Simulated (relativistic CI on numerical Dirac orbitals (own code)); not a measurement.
Energy levels of Db¹⁰²⁺

These numbers are calculated, not measured: Dirac-Coulomb-Breit CI, separate exchange-only KLI orbitals for each configuration, QED by a radiative potential, unscaled Slater integrals (own radial code, finite nucleus).

CI space (outside the closed core 1s2): 2s, 2p, 3s, 3p, 3d, 4s, 4p, 4d, 4f, 5s, 5p, 5d, 5f, 5g, 6s, 6p, 6d. Levels of other configurations are missing.

The lowest level is 2s 2S_1/2, with 100 % of that term; Hund's rules for 2s give 2S with J = 1/2, in agreement.

```
No.  Configuration  Term    J   E (eV)    %  Next component (%)  Lifetime (s)  jj configuration (%)
  1             2s    2S  1/2      0.0  100                                                2s (100)
  2             2p   2P°  1/2    333.0  100                          5.72e-11           2p1/2 (100)
  3             2p   2P°  3/2   8533.2  100                          2.40e-15           2p3/2 (100)
  4             3s    2S  1/2  26609.3  100                          4.88e-16              3s (100)
  5             3p   2P°  1/2  26689.0  100                          2.37e-16           3p1/2 (100)
  6             3p   2P°  3/2  29143.0  100                          6.39e-16           3p3/2 (100)
  7             3d    2D  3/2  29150.1  100                          1.12e-16           3d3/2 (100)
  8             3d    2D  5/2  29709.2  100                          1.38e-16           3d5/2 (100)
  9             4s    2S  1/2  35503.0  100                          7.72e-16              4s (100)
 10             4p   2P°  1/2  35533.4  100                          4.22e-16           4p1/2 (100)
 11             4p   2P°  3/2  36550.9  100                          9.74e-16           4p3/2 (100)
 12             4d    2D  3/2  36554.2  100                          2.52e-16           4d3/2 (100)
 13             4f   2F°  5/2  36792.5  100                          5.77e-16           4f5/2 (100)
 14             4d    2D  5/2  36793.0  100                          3.17e-16           4d5/2 (100)
 15             4f   2F°  7/2  36903.9  100                          6.20e-16           4f7/2 (100)
 16             5s    2S  1/2  39458.0  100                          1.29e-15              5s (100)
 17             5p   2P°  1/2  39472.7  100                          7.43e-16           5p1/2 (100)
 18             5p   2P°  3/2  39984.8  100                          1.58e-15           5p3/2 (100)
 19             5d    2D  3/2  39986.6  100                          4.81e-16           5d3/2 (100)
 20             5f   2F°  5/2  40108.7  100                          1.09e-15           5f5/2 (100)
 21             5d    2D  5/2  40109.0  100                          6.07e-16           5d5/2 (100)
 22             5g    2G  7/2  40166.1  100                          1.97e-15           5g7/2 (100)
 23             5f   2F°  7/2  40166.2  100                          1.18e-15           5f7/2 (100)
 24             5g    2G  9/2  40199.6  100                          2.03e-15           5g9/2 (100)
 25             6s    2S  1/2  41543.4  100                          2.07e-15              6s (100)
 26             6p   2P°  1/2  41551.6  100                          1.22e-15           6p1/2 (100)
 27             6p   2P°  3/2  41843.7  100                          2.48e-15           6p3/2 (100)
 28             6d    2D  3/2  41844.8  100                          8.24e-16           6d3/2 (100)
 29             6d    2D  5/2  41915.5  100                          1.04e-15           6d5/2 (100)
```

Energies count from the lowest computed level; ° marks odd parity; lifetimes are radiative, by E1, M1, E2, M2 decay to levels of this space only. Filled j subshells are mostly left out of the jj labels.

The mean weight of the leading LS term, summed over parents, in these 29 levels is 100 %, and that of the leading jj configuration (from the same eigenvectors) 100 %.

At this charge energies of transitions that change n are usually good to better than 1 %, and those within a shell (Δn = 0) to a few per cent.

The calculation behind this needed 0.99 s on one thread (processor not recorded).
